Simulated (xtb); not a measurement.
Harmonic IR lines of one isomer of C2H7NO, unscaled. Computed with GFN2-xTB (xtb).

```csv
wavenumber (cm⁻¹),relative intensity
110,4.8
386,100
489,21
840,64
962,28
993,19
1090,40
1111,9.4
1153,25
1176,11
1215,21
1309,31
1342,28
1397,41
1418,4.1
1486,6.2
2815,52
2852,43
2871,67
3003,22
3028,19
3351,6.4
3535,8.2
```

Problem. Name which structure gives these lines.
A. `COCN`
B. `CNCO`
C. `C[C@@H](N)O`

Solution. B, `CNCO`
